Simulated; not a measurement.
Cd(OMe)2 (C2H6CdO2). The state is a triplet with charge 0. Geometry B3LYP-D4/def2-SVP, that of the neutral singlet.

```tsv
atom	x (Å)	y (Å)	z (Å)
Cd1	0.001	0.003	0.004
O2	-0.282	-1.505	1.249
C3	0.700	-2.460	1.543
H4	1.044	-3.039	0.659
H5	0.274	-3.195	2.254
H6	1.606	-2.039	2.027
O7	0.285	1.511	-1.240
C8	-0.700	2.459	-1.544
H9	-1.607	2.030	-2.020
H10	-0.279	3.186	-2.266
H11	-1.042	3.049	-0.667
```

In the def2 sets Cd takes a core potential; there is no spin–orbit coupling. At PBE0-D4/def2-TZVP a singlet of charge 0 lies 3.67 eV below the triplet at the same geometry.

Estimate the α-spin orbital energies around the gap (eV) with PBE-D4/def2-TZVP, r2SCAN-D4/def2-TZVP, PBE0-D4/def2-TZVP.


| orbital | PBE-D4/def2-TZVP | r2SCAN-D4/def2-TZVP | PBE0-D4/def2-TZVP |
| --- | --- | --- | --- |
| HOMO−5 | -9.89 | -10.30 | -11.68 |
| HOMO−4 | -7.33 | -7.80 | -9.12 |
| HOMO−3 | -7.04 | -7.44 | -8.78 |
| HOMO−2 | -6.97 | -7.38 | -8.67 |
| HOMO−1 | -6.96 | -7.35 | -8.61 |
| HOMO | -2.62 | -2.78 | -3.40 |
| LUMO | -1.04 | -1.01 | -0.46 |
| LUMO+1 | -0.91 | -0.92 | -0.35 |
| LUMO+2 | 0.78 | 1.41 | 1.50 |
| LUMO+3 | 0.87 | 1.66 | 1.68 |
| LUMO+4 | 1.55 | 2.23 | 2.44 |
| LUMO+5 | 2.32 | 3.07 | 3.26 |
| β HOMO | -6.24 | -6.20 | -6.61 |
| β LUMO | -5.81 | -5.75 | -5.24 |

Wall-clock times with 11 atoms in the input: PBE-D4/def2-TZVP single point, 3.3 s; r2SCAN-D4/def2-TZVP single point, 8 s; PBE0-D4/def2-TZVP single point, 9 s. They ran on 4 threads of Arm Neoverse V1. The times give a sense of scale, and aren't a controlled comparison. The hosts were shared, and the program was a development build.
